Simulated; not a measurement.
Harmonic frequencies (cm⁻¹) at PBE0-D4/def2-TZVP from the program: 55, 100, 105, 140, 251, 257, 323, 476, 495, 630, 739, 833, 837, 850, 851, 894, 935, 1115, 1150, 1307, 1318, 1422, 1423, 1461, 1465, 2188, 2191, 2997, 3001, 3078, 3081, 3123, 3130.

Each molecule was computed in one conformer, which needn't be the lowest.

Question: Which molecule is it?
A. `BC(F)C[SiH3]`
B. `CB(C)[SiH2]F`
C. `CC([SiH3])BF`
D. `BC[SiH2]CF`

Answer: B.

Wall-clock times of runs on species here: PBE0-D4/def2-TZVP vibrational analysis (4 runs), 2.1 to 5.4 min each. They ran on 4 threads of various Arm Neoverse and Intel Xeon processors (where recorded). Some shared hosts; development build.
